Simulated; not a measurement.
A first, cheap relaxation of C$_{2}$H$_{4}$F$_{2}$OSi (`F[C@@H]1CO[Si@H]1F`).

```yaml
crystal:
  periodic: [false, false, false]
  atoms:
    - {symbol: F, position_ang: [1.068800, 0.568100, 1.636500]}
    - {symbol: C, position_ang: [-0.045200, 0.266400, 0.859900]}
    - {symbol: C, position_ang: [-0.015500, -1.126200, 0.169100]}
    - {symbol: O, position_ang: [-0.327400, -0.715900, -1.155200]}
    - {symbol: Si, position_ang: [-0.017800, 0.864100, -0.914300]}
    - {symbol: F, position_ang: [-1.266700, 1.809000, -1.271600]}
    - {symbol: H, position_ang: [-0.966500, 0.460300, 1.371200]}
    - {symbol: H, position_ang: [-0.635800, -1.846800, 0.606000]}
    - {symbol: H, position_ang: [1.018700, -1.575600, 0.212000]}
    - {symbol: H, position_ang: [1.270600, 1.245300, -1.510600]}
basis:
  gaussian: {orbitals: def2-SVP}
hamiltonian: {xc: pbe, dispersion: d4}
relax: {f_tol: 0.03, max_steps: 200}
```

```sh
$ dft run in.yaml --threads 4 --pin off --events-out ev --progress --plain --max-ram 10444MiB
```

Output, abridged:

```
Functional definition: PBE
mean field -17474.58360150 eV, -642.1791026568 hartree, gradient 1.5e-5 eV, S^2 0.000000; 0 other end points of the search recorded, 0 dependent functions left out
relax step   1: F+E_penalty+E_count = -17474.79246985 eV  Δ(F+E_penalty+E_count) = +0.000e0 eV  max|allowed force component| = 2.459e0 eV/Å  Δτ_max = 0.0000 Å  (30 SCF iters, accepted)
mean field -17474.91667594 eV, -642.1913429167 hartree, gradient 2.5e-5 eV, S^2 0.000000; 0 other end points of the search recorded, 0 dependent functions left out
relax step   2: F+E_penalty+E_count = -17475.12316181 eV  Δ(F+E_penalty+E_count) = -3.307e-1 eV  max|allowed force component| = 1.158e0 eV/Å  Δτ_max = 0.1168 Å  (30 SCF iters, accepted)
mean field -17474.99283062 eV, -642.1941415498 hartree, gradient 2.4e-5 eV, S^2 0.000000; 0 other end points of the search recorded, 0 dependent functions left out
relax step   3: F+E_penalty+E_count = -17475.19777471 eV  Δ(F+E_penalty+E_count) = -7.461e-2 eV  max|allowed force component| = 2.527e-1 eV/Å  Δτ_max = 0.1214 Å  (30 SCF iters, accepted)
mean field -17474.99922170 eV, -642.1943764176 hartree, gradient 2.4e-5 eV, S^2 0.000000; 0 other end points of the search recorded, 0 dependent functions left out
relax step   4: F+E_penalty+E_count = -17475.20412590 eV  Δ(F+E_penalty+E_count) = -6.351e-3 eV  max|allowed force component| = 9.517e-2 eV/Å  Δτ_max = 0.0303 Å  (31 SCF iters, accepted)
mean field -17475.00354401 eV, -642.1945352594 hartree, gradient 2.1e-5 eV, S^2 0.000000; 0 other end points of the search recorded, 0 dependent functions left out
relax step   5: F+E_penalty+E_count = -17475.20868385 eV  Δ(F+E_penalty+E_count) = -4.558e-3 eV  max|allowed force component| = 8.697e-2 eV/Å  Δτ_max = 0.0578 Å  (30 SCF iters, accepted)
mean field -17475.00687826 eV, -642.1946577908 hartree, gradient 2.6e-5 eV, S^2 0.000000; 0 other end points of the search recorded, 0 dependent functions left out
relax step   6: F+E_penalty+E_count = -17475.21230658 eV  Δ(F+E_penalty+E_count) = -3.623e-3 eV  max|allowed force component| = 8.152e-2 eV/Å  Δτ_max = 0.0805 Å  (29 SCF iters, accepted)
mean field -17475.00748908 eV, -642.1946802383 hartree, gradient 2.4e-5 eV, S^2 0.000000; 0 other end points of the search recorded, 0 dependent functions left out
relax step   7: F+E_penalty+E_count = -17475.21295834 eV  Δ(F+E_penalty+E_count) = -6.518e-4 eV  max|allowed force component| = 5.928e-2 eV/Å  Δτ_max = 0.0180 Å  (31 SCF iters, accepted)
mean field -17475.00780323 eV, -642.1946917831 hartree, gradient 2.4e-5 eV, S^2 0.000000; 0 other end points of the search recorded, 0 dependent functions left out
relax step   8: F+E_penalty+E_count = -17475.21335918 eV  Δ(F+E_penalty+E_count) = -4.008e-4 eV  max|allowed force component| = 2.744e-2 eV/Å  Δτ_max = 0.0144 Å  (31 SCF iters, accepted)
mean field -17475.00780323 eV, -642.1946917831 hartree, gradient 2.7e-5 eV, S^2 0.000000; 1 other end points of the search recorded, 0 dependent functions left out
Total energy: -17475.21338932 eV, -642.2022469324 hartree
Atom 0 at     1.195873     0.482131     1.603790 Å, force    -0.003897     0.002965    -0.007045 eV/Å
Atom 1 at     0.035759     0.255987     0.878311 Å, force     0.003613    -0.007547     0.006775 eV/Å
Atom 2 at    -0.018708    -1.140238     0.200962 Å, force    -0.004841     0.016105    -0.027437 eV/Å
Atom 3 at    -0.082070    -0.794981    -1.214973 Å, force    -0.000094     0.010870     0.023039 eV/Å
Atom 4 at    -0.000041     0.873342    -0.931199 Å, force    -0.025596    -0.003423    -0.010830 eV/Å
Atom 5 at    -1.351901     1.658939    -1.408404 Å, force     0.019214    -0.008605     0.002900 eV/Å
Atom 6 at    -0.845312     0.478294     1.518876 Å, force     0.003004    -0.006694    -0.000102 eV/Å
Atom 7 at    -0.904159    -1.750945     0.480626 Å, force    -0.004395     0.001935     0.002556 eV/Å
Atom 8 at     0.906132    -1.711300     0.432364 Å, force     0.009543    -0.005302     0.007838 eV/Å
Atom 9 at     1.147628     1.597471    -1.557352 Å, force     0.003449    -0.000303     0.002305 eV/Å
Dipole moment:    -0.007232    -0.048923     0.199390 e Å
```

It took 7.5 s on 4 threads of an Intel Xeon Platinum 8488C on a shared host, with 0.17 GiB of host memory at the peak.
